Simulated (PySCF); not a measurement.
Compound: RuCp(CO)2(PH2), C₇H₇O₂PRu (singlet state).
Bonds: Ru1–C2, Ru1–C3, Ru1–C4, Ru1–C5, Ru1–C6, Ru1–C12, Ru1–C14, Ru1–P16, C2–C3, C2–C6, C3–C4, C4–C5, C5–C6, C12–O13, C14–O15. Hydrogens: H7 on C2; H8 on C3; H9 on C4; H10 on C5; H11 on C6; H17, H18 on P16.

Probes without a nucleus sit at each ring's centroid and 1 Å off its mean plane on both sides; NICS is minus the shielding there, NICSzz its component along the normal. Level: GIAO B3LYP/pcSseg-1 (def2-TZVP on Ru) (PySCF, non-relativistic apart from core potentials, gas phase) on the PBE0-D3(BJ)/def2-SVP geometry, one conformer. Atoms past krypton carry core potentials. Spin–orbit coupling is left out although an atom past zinc is present.

Ring bond lengths (Å): C2–C3 1.422, C3–C4 1.420, C4–C5 1.436, C5–C6 1.418, C6–C2 1.435.

Task: Give the NICS values of each ring in ppm.

Result: 
```csv
ring,type,NICS(0),"NICS(1), two faces","NICS(1)zz, two faces",rms pucker (Å),"centre to ring atoms, mean (Å)"
C2–C3–C4–C5–C6,5-membered carbocycle,-25.2,-12.3 / -56.0,-31.2 / -41.5,0.01,1.21
```

Task: What can be read from them?

Result: 
- C2–C3–C4–C5–C6: mean NICS(1)zz -36.3 ppm, shielded. C2, C3, C4, C5, C6 have four or more neighbours; no verdict on aromaticity is drawn. The two faces differ by 10.3 ppm, so no symmetry operation interchanges them. NICS(0) lies 9 ppm above the mean NICS(1).

Task: Give the inner angles of the rings.

Result: 
- C2–C3–C4–C5–C6: C2 107.8°, C3 108.5°, C4 107.6°, C5 108.2°, C6 107.9°; sum 540.0° against 540° for a flat convex ring.

Task: How do the values depend on the level or the medium?

Result: 
```json
{"level": "B3LYP/pcSseg-1 (def2-TZVP on Ru), gas", "NICS(0), C2–C3–C4–C5–C6": "-25.2", "mean NICS(1)zz, C2–C3–C4–C5–C6": "-36.3"}
{"level": "PBE0/pcSseg-1 (def2-TZVP on Ru), gas", "NICS(0), C2–C3–C4–C5–C6": "-25.7", "mean NICS(1)zz, C2–C3–C4–C5–C6": "-38.0"}
```

The geometry is the same throughout.

Wall times with 18 atoms in the input: B3LYP/pcSseg-1 Ru:def2-TZVP NMR shielding, 3.5 min; PBE0/pcSseg-1 Ru:def2-TZVP NMR shielding, 4.4 min. They ran on one thread of Intel Xeon at 2.5 GHz. This isn't a like-for-like benchmark. The hosts were shared with other jobs, which can slow a run.
